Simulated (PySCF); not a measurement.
PySCF was given this input:
```python
from pyscf import gto, scf, dft
from pyscf.geomopt import geometric_solver
from pyscf.hessian import thermo

mol = gto.M(
    atom='''
C     0.00251601   -0.00427449    0.21384286
C    -0.01028846   -0.01351722    1.40987627
C     0.00901665    0.01179166   -1.23156806
H    -0.03481017   -0.01436157    2.45813969
H    -0.01568984    1.04063331   -1.59024389
H     0.90833899   -0.47377787   -1.60942938
H    -0.86530420   -0.51649354   -1.61137288
''',
    basis='6-31g*',
    verbose=3,
)

def method(m):
    mf = dft.RKS(m)
    mf.xc = 'pbe0'
    return mf

conv, mol_eq = geometric_solver.kernel(method(mol), maxsteps=100, convergence_set='GAU_TIGHT')
print('optimisation converged:', conv)
print(mol_eq.tostring(format='xyz'))
mf = method(mol_eq)
mf.kernel()
hess = mf.Hessian().kernel()
freq = thermo.harmonic_analysis(mf.mol, hess)
print('frequencies / cm-1', freq['freq_wavenumber'].round(1))
th = thermo.thermo(mf, freq['freq_au'], 298.15, 101325)
thermo.dump_thermo(mf.mol, th)
```

**Question.** Predict the total energy at the end of the optimisation from PBE0/6-31G*, optimisation and frequencies in PySCF.

**Answer.** -116.498148 Ha

**Question.** Predict the HOMO-LUMO gap from PBE0/6-31G*, optimisation and frequencies.

**Answer.** 9.26 eV

**Question.** Predict the number of basis functions from PBE0/6-31G*, optimisation and frequencies.

**Answer.** 50

**Question.** What harmonic frequencies (imaginary ones negative) does PBE0/6-31G*, optimisation and frequencies give?

**Answer.** 348, 348, 621, 621, 971, 1068, 1068, 1439, 1505, 1505, 2267, 3067, 3142, 3142, 3514 cm⁻¹
